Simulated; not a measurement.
Reaction (cleavage of the Ge–Si bond): `C=C[SiH2][GeH3]` + `[GeH3][SeH]` → `[GeH3][Se][GeH3]` + `C=C[SiH3]`

Computed with an electronic-structure code on PBE0-D4/def2-TZVP structures; ΔE is electronic, products minus reactants. CCSD(T)/CBS adds triple-zeta CCSD(T) − MP2 to the extrapolated MP2 energy (def2 sets, frozen cores). DFT in def2-TZVPP. For Ge, Se outer-core shells are correlated without core-valence functions, which leaves a few kJ/mol of doubt a bond. Scalar relativity is left out up to krypton. One conformer a species, not always the lowest.

```
           species  PBE-D4 energy (Eh)
 `C=C[SiH2][GeH3]`         -2446.95083
     `[GeH3][SeH]`         -4480.29291
`[GeH3][Se][GeH3]`         -6558.20337
       `C=C[SiH3]`          -369.05382
```

(1) Work out ΔE.

Largest T1 diagnostic among the species: 0.012.

## Answers

(1) ΔE = (-6558.20337) + (-369.05382) − (-2446.95083) − (-4480.29291) = -0.01345 Eh = -35.3 kJ/mol. CCSD(T)/CBS gives -45.4 kJ/mol.

In def2-TZVPP, CCSD(T) changes the Hartree–Fock value by +11.7 kJ/mol (the triples alone add +0.3 kJ/mol) and MP2 changes it by +4.6 kJ/mol. From PBE to PBE0 (25 % exact exchange), in def2-TZVPP and without D4, ΔE moves by −4.3 kJ/mol.

Wall times of runs on species here (6 to 12 atoms): PBE-D4/def2-TZVPP single point (4 runs), 1.6 to 2.8 s each; CCSD(T)/def2-TZVPP single point (4 runs), 19 s to 3.5 min each. They ran on 2 to 4 threads of various Arm Neoverse processors (where recorded). Some hosts were shared with other jobs. The program was a development build.
